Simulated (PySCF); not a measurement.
A PySCF script (with the pyscf-properties extension) for the NMR shieldings of `[Se]1C[Si@@H](CSC)[C@@H]1C`, C5H12SSeSi, on a GFN2-xTB geometry:

```python
import basis_set_exchange as bse
import numpy as np
from pyscf import gto, dft
from pyscf.prop import nmr

atoms = """
C    -3.651394   -0.129590   -1.010919
S    -1.900640   -0.571006   -1.225468
C    -1.300076   -0.174150    0.443700
Si    0.556713   -0.571419    0.520316
C     1.334573   -0.224765    2.233965
Se    2.620008    1.098616    1.508288
C     1.705475    0.759260   -0.254956
C     2.658716    0.316459   -1.345392
H    -4.079245   -0.728138   -0.211160
H    -4.149307   -0.351113   -1.948823
H    -3.735293    0.930198   -0.785997
H    -1.509049    0.877082    0.636614
H    -1.860879   -0.780335    1.152407
H     0.846090   -1.922259    0.027277
H     0.703209    0.242776    2.985268
H     1.867229   -1.057391    2.683280
H     1.204612    1.684002   -0.548693
H     3.209291   -0.569839   -1.037765
H     2.098186    0.079575   -2.248553
H     3.376629    1.102715   -1.576425
"""
names = dict.fromkeys(["C", "S", "Si", "Se", "H"], "pcSseg-1")
basis = {el: gto.basis.parse(bse.get_basis(n, elements=[el], fmt="nwchem")) for el, n in names.items()}
mol = gto.M(atom=atoms, basis=basis, charge=0, verbose=0)
mf = dft.RKS(mol, xc="PBE0")
mf.grids.level = 2
mf.grids.alignment = dft.numint.BLKSIZE   # the property module wants whole blocks of grid points
mf.conv_tol = 1e-9
mf.kernel()

calc = nmr.RKS(mf)   # GIAO
C = mf.mo_coeff
Co = C[:, mf.mo_occ > 0]
resp = mf.gen_response(singlet=True, hermi=2)
def vind(x):   # induced exchange potential for any number of trial vectors
    d = np.einsum("pi,xij,qj->xpq", C, 2 * x.reshape(-1, C.shape[1], Co.shape[1]), Co, optimize=True)
    return np.einsum("xpq,pi,qj->xij", resp(d - d.transpose(0, 2, 1)), C, Co, optimize=True).ravel()
mo1, _ = nmr.rhf.solve_mo1(calc, with_cphf=vind)
sigma = calc.kernel(mo1)
for i, s in enumerate(sigma):   # ppm
    w = np.linalg.eigvalsh((s + s.T) / 2)
    print("%2d %-2s iso %8.1f  s11 %8.1f  s22 %8.1f  s33 %8.1f" % (i, mol.atom_pure_symbol(i), w.mean(), *w))
```

Task: Give the expected output.

Result: 
```
 0 C  iso    160.3  s11    140.1  s22    154.7  s33    186.1
 1 S  iso    589.8  s11    446.9  s22    525.4  s33    797.0
 2 C  iso    160.7  s11    141.0  s22    159.5  s33    181.6
 3 Si iso    336.9  s11    312.8  s22    327.8  s33    370.2
 4 C  iso    179.5  s11    162.3  s22    175.4  s33    200.6
 5 Se iso   1468.0  s11    964.4  s22   1170.3  s33   2269.5
 6 C  iso    152.1  s11    120.7  s22    152.8  s33    182.6
 7 C  iso    161.4  s11    144.1  s22    156.5  s33    183.7
 8 H  iso     29.6  s11     24.7  s22     27.4  s33     36.6
 9 H  iso     29.7  s11     24.4  s22     26.3  s33     38.4
10 H  iso     29.5  s11     24.3  s22     27.7  s33     36.6
11 H  iso     29.4  s11     24.8  s22     28.6  s33     34.8
12 H  iso     29.9  s11     24.4  s22     29.7  s33     35.7
13 H  iso     26.5  s11     23.4  s22     26.2  s33     30.0
14 H  iso     29.6  s11     25.4  s22     26.7  s33     36.6
15 H  iso     29.5  s11     23.9  s22     27.2  s33     37.2
16 H  iso     28.3  s11     24.3  s22     27.7  s33     32.9
17 H  iso     29.9  s11     26.5  s22     28.9  s33     34.4
18 H  iso     30.2  s11     24.7  s22     28.5  s33     37.4
19 H  iso     30.2  s11     25.5  s22     27.5  s33     37.4
```

These numbers come from an equivalent density-fitted implementation of the same equations, which agrees with the script to about 0.01 ppm for H and up to a few tenths of a ppm for heavy atoms, so last digits may differ.

Relativistic effects, spin–orbit coupling among them, are left out; they matter for Se and for the light atoms bonded to it.

Size and cost of the density-fitted run: 234 basis functions, 100 s wall time on 1 thread of an Arm Neoverse N1, shared host; peak memory 1 GiB.
